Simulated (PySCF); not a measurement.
PySCF input for (3E)-2-fluoropenta-1,3-diene (C5H7F), SMILES C=C(F)/C=C/C, PBE/def2-TZVP. Coordinates come from a r2SCAN-D4/def2-SVP optimisation. One conformer was computed; it need not be the lowest.

```python
import numpy as np
from pyscf import gto, scf, dft, lo
from pyscf.data import radii
from pyscf.prop.polarizability import rks as pol

mol = gto.M(
    atom='''
    C    -0.83438683   -2.23017975   -0.00000000
    C    -0.07311031   -1.12424541   -0.00000000
    F     1.26911240   -1.25389371   -0.00000000
    C    -0.53745723    0.25012649    0.00000000
    C     0.28065388    1.32107107    0.00000000
    C    -0.17274864    2.74019357    0.00000000
    H    -1.92115541   -2.14000144   -0.00000000
    H    -0.37669729   -3.22082370   -0.00000000
    H    -1.62586133    0.38141785    0.00000000
    H     1.36258118    1.13937984    0.00000000
    H     0.21564413    3.27989440   -0.88154513
    H    -1.26987229    2.82348623    0.00000000
    H     0.21564413    3.27989440    0.88154513
    ''',
    basis='def2-TZVP',
    charge=0,
    spin=0,
    symmetry=True,
    max_memory=1600,
    verbose=4,
)
mf = dft.RKS(mol, xc='pbe').density_fit(auxbasis='def2-universal-jkfit')
mf.grids.level = 3
mf.conv_tol = 1e-10
mf.max_cycle = 100
mf.kernel()
mf.analyze()

# [left out here: the lines that compute and print the populations, bond orders and multipoles]
```

It prints:

```
PySCF version 2.14.0

[INPUT] verbose = 4
[INPUT] num. atoms = 13
[INPUT] num. electrons = 46
[INPUT] charge = 0
[INPUT] spin (= nelec alpha-beta = 2S) = 0
[INPUT] symmetry True subgroup None
[INPUT] Mole.unit = angstrom
[INPUT] Symbol           X                Y                Z      unit          X                Y                Z       unit  Magmom
[INPUT]  1 C     -0.834386830000  -2.230179750000   0.000000000000 AA   -1.576762590644  -4.214428936051   0.000000000000 Bohr   0.0
[INPUT]  2 C     -0.073110310000  -1.124245410000   0.000000000000 AA   -0.138158462782  -2.124515921699   0.000000000000 Bohr   0.0
[INPUT]  3 F      1.269112400000  -1.253893710000   0.000000000000 AA    2.398274857289  -2.369515701215   0.000000000000 Bohr   0.0
[INPUT]  4 C     -0.537457230000   0.250126490000   0.000000000000 AA   -1.015646968367   0.472670562599   0.000000000000 Bohr   0.0
[INPUT]  5 C      0.280653880000   1.321071070000   0.000000000000 AA    0.530358968997   2.496462513386   0.000000000000 Bohr   0.0
[INPUT]  6 C     -0.172748640000   2.740193570000   0.000000000000 AA   -0.326447617991   5.178215375594   0.000000000000 Bohr   0.0
[INPUT]  7 H     -1.921155410000  -2.140001440000   0.000000000000 AA   -3.630457567627  -4.044016627775   0.000000000000 Bohr   0.0
[INPUT]  8 H     -0.376697290000  -3.220823700000   0.000000000000 AA   -0.711854709966  -6.086474688508   0.000000000000 Bohr   0.0
[INPUT]  9 H     -1.625861330000   0.381417850000   0.000000000000 AA   -3.072432630221   0.720775275520   0.000000000000 Bohr   0.0
[INPUT] 10 H      1.362581180000   1.139379840000   0.000000000000 AA    2.574905252687   2.153115849451   0.000000000000 Bohr   0.0
[INPUT] 11 H      0.215644130000   3.279894400000  -0.881545130000 AA    0.407508346070   6.198102133495  -1.665878862144 Bohr   0.0
[INPUT] 12 H     -1.269872290000   2.823486230000   0.000000000000 AA   -2.399710841274   5.335615691181   0.000000000000 Bohr   0.0
[...]
MO #221 (A' #150), energy= 8.80516317115886 occ= 0
MO #222 (A' #151), energy= 8.84805884191126 occ= 0
MO #223 (A' #152), energy= 21.9281244599567 occ= 0
MO #224 (A' #153), energy= 22.0279753486005 occ= 0
MO #225 (A' #154), energy= 22.1085187966779 occ= 0
MO #226 (A' #155), energy= 22.4798546481695 occ= 0
MO #227 (A' #156), energy= 22.6675206036623 occ= 0
MO #228 (A' #157), energy= 56.8036022696418 occ= 0
 ** Mulliken pop on meta-lowdin orthogonal AOs  **
 ** Mulliken pop  **
pop of  0 C 1s            1.99985
pop of  0 C 2s            1.02755
pop of  0 C 3s            0.00390
pop of  0 C 4s            0.00069
pop of  0 C 5s            0.00007
pop of  0 C 2px           1.10285
pop of  0 C 2py           1.08279
pop of  0 C 2pz           1.08943
pop of  0 C 3px           0.00575
pop of  0 C 3py           0.00483
pop of  0 C 3pz           0.00630
pop of  0 C 4px           0.00057
pop of  0 C 4py           0.00099
pop of  0 C 4pz           0.00050
pop of  0 C 3dxy          0.00205
pop of  0 C 3dyz          0.00048
pop of  0 C 3dz^2         0.00213
pop of  0 C 3dxz          0.00012
pop of  0 C 3dx2-y2       0.00108
pop of  0 C 4dxy          0.00012
pop of  0 C 4dyz          0.00010
pop of  0 C 4dz^2         0.00007
pop of  0 C 4dxz          0.00013
pop of  0 C 4dx2-y2       0.00057
pop of  0 C 4f-3          0.00016
pop of  0 C 4f-2          0.00001
pop of  0 C 4f-1          0.00048
pop of  0 C 4f+0          0.00032
pop of  0 C 4f+1          0.00049
pop of  0 C 4f+2          0.00005
pop of  0 C 4f+3          0.00109
pop of  1 C 1s            1.99986
pop of  1 C 2s            0.92439
pop of  1 C 3s            0.00626
pop of  1 C 4s            0.00049
pop of  1 C 5s            0.00014
pop of  1 C 2px           0.70423
pop of  1 C 2py           1.04457
pop of  1 C 2pz           0.99924
pop of  1 C 3px           0.01047
pop of  1 C 3py           0.00640
pop of  1 C 3pz           0.00073
pop of  1 C 4px           0.00059
pop of  1 C 4py           0.00081
pop of  1 C 4pz           0.00003
pop of  1 C 3dxy          0.00307
pop of  1 C 3dyz          0.00139
pop of  1 C 3dz^2         0.00167
pop of  1 C 3dxz          0.00389
pop of  1 C 3dx2-y2       0.00119
pop of  1 C 4dxy          0.00045
pop of  1 C 4dyz          0.00002
pop of  1 C 4dz^2         0.00008
pop of  1 C 4dxz          0.00006
pop of  1 C 4dx2-y2       0.00091
pop of  1 C 4f-3          0.00040
pop of  1 C 4f-2          0.00009
pop of  1 C 4f-1          0.00070
pop of  1 C 4f+0          0.00050
pop of  1 C 4f+1          0.00052
pop of  1 C 4f+2          0.00006
pop of  1 C 4f+3          0.00084
pop of  2 F 1s            1.99995
pop of  2 F 2s            1.83336
pop of  2 F 3s            0.00427
pop of  2 F 4s            0.00054
pop of  2 F 5s            0.00002
pop of  2 F 2px           1.53927
pop of  2 F 2py           1.95439
pop of  2 F 2pz           1.90717
pop of  2 F 3px           0.00138
pop of  2 F 3py           0.00396
pop of  2 F 3pz           0.00191
pop of  2 F 4px           0.00006
pop of  2 F 4py           0.00012
pop of  2 F 4pz           0.00010
pop of  2 F 3dxy          0.00120
pop of  2 F 3dyz          0.00009
pop of  2 F 3dz^2         0.00105
pop of  2 F 3dxz          0.00133
pop of  2 F 3dx2-y2       0.00285
pop of  2 F 4dxy          0.00012
pop of  2 F 4dyz          0.00002
pop of  2 F 4dz^2         0.00014
pop of  2 F 4dxz          0.00010
pop of  2 F 4dx2-y2       0.00031
pop of  2 F 4f-3          0.00006
pop of  2 F 4f-2          0.00000
pop of  2 F 4f-1          0.00000
pop of  2 F 4f+0          0.00002
pop of  2 F 4f+1          0.00007
pop of  2 F 4f+2          0.00004
pop of  2 F 4f+3          0.00012
pop of  3 C 1s            1.99985
pop of  3 C 2s            0.98458
pop of  3 C 3s            0.00398
pop of  3 C 4s            0.00041
pop of  3 C 5s            0.00007
pop of  3 C 2px           1.08964
pop of  3 C 2py           1.01557
pop of  3 C 2pz           1.04335
pop of  3 C 3px           0.00461
pop of  3 C 3py           0.00453
pop of  3 C 3pz           0.00194
pop of  3 C 4px           0.00067
pop of  3 C 4py           0.00126
pop of  3 C 4pz           0.00013
pop of  3 C 3dxy          0.00156
pop of  3 C 3dyz          0.00085
pop of  3 C 3dz^2         0.00202
pop of  3 C 3dxz          0.00048
pop of  3 C 3dx2-y2       0.00084
pop of  3 C 4dxy          0.00039
pop of  3 C 4dyz          0.00006
pop of  3 C 4dz^2         0.00008
pop of  3 C 4dxz          0.00013
pop of  3 C 4dx2-y2       0.00067
pop of  3 C 4f-3          0.00033
pop of  3 C 4f-2          0.00007
pop of  3 C 4f-1          0.00047
pop of  3 C 4f+0          0.00034
pop of  3 C 4f+1          0.00054
pop of  3 C 4f+2          0.00004
pop of  3 C 4f+3          0.00087
pop of  4 C 1s            1.99985
pop of  4 C 2s            0.99442
pop of  4 C 3s            0.00355
pop of  4 C 4s            0.00038
pop of  4 C 5s            0.00006
pop of  4 C 2px           1.09519
pop of  4 C 2py           1.01408
pop of  4 C 2pz           0.96147
pop of  4 C 3px           0.00383
pop of  4 C 3py           0.00458
pop of  4 C 3pz           0.00434
pop of  4 C 4px           0.00063
pop of  4 C 4py           0.00091
pop of  4 C 4pz           0.00037
pop of  4 C 3dxy          0.00141
pop of  4 C 3dyz          0.00071
pop of  4 C 3dz^2         0.00178
pop of  4 C 3dxz          0.00018
pop of  4 C 3dx2-y2       0.00071
pop of  4 C 4dxy          0.00032
pop of  4 C 4dyz          0.00010
pop of  4 C 4dz^2         0.00006
pop of  4 C 4dxz          0.00005
pop of  4 C 4dx2-y2       0.00061
pop of  4 C 4f-3          0.00027
pop of  4 C 4f-2          0.00004
pop of  4 C 4f-1          0.00042
pop of  4 C 4f+0          0.00023
pop of  4 C 4f+1          0.00046
pop of  4 C 4f+2          0.00001
pop of  4 C 4f+3          0.00079
pop of  5 C 1s            1.99985
pop of  5 C 2s            1.02619
pop of  5 C 3s            0.00252
pop of  5 C 4s            0.00087
pop of  5 C 5s            0.00002
pop of  5 C 2px           1.12551
pop of  5 C 2py           1.04784
pop of  5 C 2pz           1.12681
pop of  5 C 3px           0.00246
pop of  5 C 3py           0.00301
pop of  5 C 3pz           0.00176
pop of  5 C 4px           0.00023
pop of  5 C 4py           0.00063
pop of  5 C 4pz           0.00005
pop of  5 C 3dxy          0.00046
pop of  5 C 3dyz          0.00096
pop of  5 C 3dz^2         0.00087
pop of  5 C 3dxz          0.00063
pop of  5 C 3dx2-y2       0.00106
pop of  5 C 4dxy          0.00022
pop of  5 C 4dyz          0.00012
pop of  5 C 4dz^2         0.00009
pop of  5 C 4dxz          0.00003
pop of  5 C 4dx2-y2       0.00021
pop of  5 C 4f-3          0.00012
pop of  5 C 4f-2          0.00008
pop of  5 C 4f-1          0.00074
pop of  5 C 4f+0          0.00002
pop of  5 C 4f+1          0.00052
pop of  5 C 4f+2          0.00002
pop of  5 C 4f+3          0.00065
pop of  6 H 1s            0.85574
pop of  6 H 2s            0.00453
pop of  6 H 3s            0.00260
pop of  6 H 2px           0.00072
pop of  6 H 2py           0.00003
pop of  6 H 2pz           0.00037
pop of  7 H 1s            0.85251
pop of  7 H 2s            0.00544
pop of  7 H 3s            0.00278
pop of  7 H 2px           0.00016
pop of  7 H 2py           0.00057
pop of  7 H 2pz           0.00031
pop of  8 H 1s            0.87056
pop of  8 H 2s            0.00430
pop of  8 H 3s            0.00259
pop of  8 H 2px           0.00068
pop of  8 H 2py           0.00010
pop of  8 H 2pz           0.00021
pop of  9 H 1s            0.86595
pop of  9 H 2s            0.00517
pop of  9 H 3s            0.00280
pop of  9 H 2px           0.00068
pop of  9 H 2py           0.00017
pop of  9 H 2pz           0.00025
pop of  10 H 1s           0.86274
pop of  10 H 2s           0.00385
pop of  10 H 3s           0.00246
pop of  10 H 2px          0.00012
pop of  10 H 2py          0.00022
pop of  10 H 2pz          0.00039
pop of  11 H 1s           0.87417
pop of  11 H 2s           0.00375
pop of  11 H 3s           0.00237
pop of  11 H 2px          0.00057
pop of  11 H 2py          0.00006
pop of  11 H 2pz          0.00004
pop of  12 H 1s           0.86274
pop of  12 H 2s           0.00385
pop of  12 H 3s           0.00246
pop of  12 H 2px          0.00012
pop of  12 H 2py          0.00022
pop of  12 H 2pz          0.00039
 [note: PySCF takes these on meta-Lowdin orbitals]
 ** Mulliken atomic charges  **
charge of    0C =     -0.33552
charge of    1C =      0.28595
charge of    2F =     -0.25403
charge of    3C =     -0.16038
charge of    4C =     -0.09179
charge of    5C =     -0.34453
charge of    6H =      0.13601
charge of    7H =      0.13824
charge of    8H =      0.12156
charge of    9H =      0.12500
charge of   10H =      0.13022
charge of   11H =      0.11904
charge of   12H =      0.13022
Dipole moment(X, Y, Z, Debye): -0.98953,  1.18344, -0.00000
Mulliken charges [-0.3351  0.2783 -0.1716 -0.2058 -0.0804 -0.3307  0.1244  0.1284  0.0978
  0.1193  0.1287  0.118   0.1287] spin [0. 0. 0. 0. 0. 0. 0. 0. 0. 0. 0. 0. 0.]
lowdin charges [-0.2054 -0.3345  0.2058 -0.1593 -0.1712 -0.3002  0.1341  0.1312  0.1537
  0.1476  0.1347  0.1288  0.1347] spin [0. 0. 0. 0. 0. 0. 0. 0. 0. 0. 0. 0. 0.]
meta_lowdin charges [-0.3355  0.286  -0.254  -0.1604 -0.0918 -0.3445  0.136   0.1382  0.1216
  0.125   0.1302  0.119   0.1302] spin [0. 0. 0. 0. 0. 0. 0. 0. 0. 0. 0. 0. 0.]
IAO charges [-0.391   0.2922 -0.2625 -0.1912 -0.1202 -0.4308  0.1641  0.1682  0.1505
  0.1547  0.1591  0.1479  0.1591] spin [0. 0. 0. 0. 0. 0. 0. 0. 0. 0. 0. 0. 0.]
bond order C1-C2: Mayer 1.778, Wiberg (Lowdin) 2.001
bond order C1-F3: Mayer 0.029, Wiberg (Lowdin) 0.183
bond order C2-F3: Mayer 1.086, Wiberg (Lowdin) 1.691
bond order C1-C4: Mayer 0.019, Wiberg (Lowdin) 0.238
bond order C2-C4: Mayer 1.113, Wiberg (Lowdin) 1.292
bond order F3-C4: Mayer -0.070, Wiberg (Lowdin) 0.120
bond order C1-C5: Mayer 0.127, Wiberg (Lowdin) 0.107
bond order C2-C5: Mayer 0.007, Wiberg (Lowdin) 0.247
bond order C4-C5: Mayer 1.805, Wiberg (Lowdin) 1.921
bond order C4-C6: Mayer 0.046, Wiberg (Lowdin) 0.227
bond order C5-C6: Mayer 1.000, Wiberg (Lowdin) 1.335
bond order C1-H7: Mayer 0.945, Wiberg (Lowdin) 0.879
bond order C2-H7: Mayer 0.012, Wiberg (Lowdin) 0.123
bond order C1-H8: Mayer 0.943, Wiberg (Lowdin) 0.885
bond order C2-H8: Mayer 0.018, Wiberg (Lowdin) 0.122
bond order C4-H9: Mayer 0.927, Wiberg (Lowdin) 0.807
bond order C5-H9: Mayer 0.006, Wiberg (Lowdin) 0.104
bond order C4-H10: Mayer 0.024, Wiberg (Lowdin) 0.110
bond order C5-H10: Mayer 0.930, Wiberg (Lowdin) 0.819
bond order C6-H11: Mayer 0.947, Wiberg (Lowdin) 0.884
bond order C6-H12: Mayer 0.971, Wiberg (Lowdin) 0.894
bond order C6-H13: Mayer 0.947, Wiberg (Lowdin) 0.884
dipole / D [-0.9895  1.1834  0.    ] traceless quadrupole (Buckingham) / D A [[ 0.5956  2.5499 -0.    ]
 [ 2.5499  4.1961  0.    ]
 [-0.      0.     -4.7917]]
ESP charges [-0.655   0.4228 -0.1807 -0.4544  0.1617 -0.5066  0.2239  0.2394  0.212
  0.088   0.1481  0.1527  0.1481]
Isotropic polarizability 70.3921617006
Polarizability anisotropy 60.3887134916
 [note: in bohr^3; PySCF forms this anisotropy from the diagonal elements only (xx 60.21, yy 109.22, zz 41.75); in these axes xy = 14.97, so the full, rotation-invariant anisotropy is larger]
```

Self-consistency was reached.

Cost: roughly 4 core-minutes.
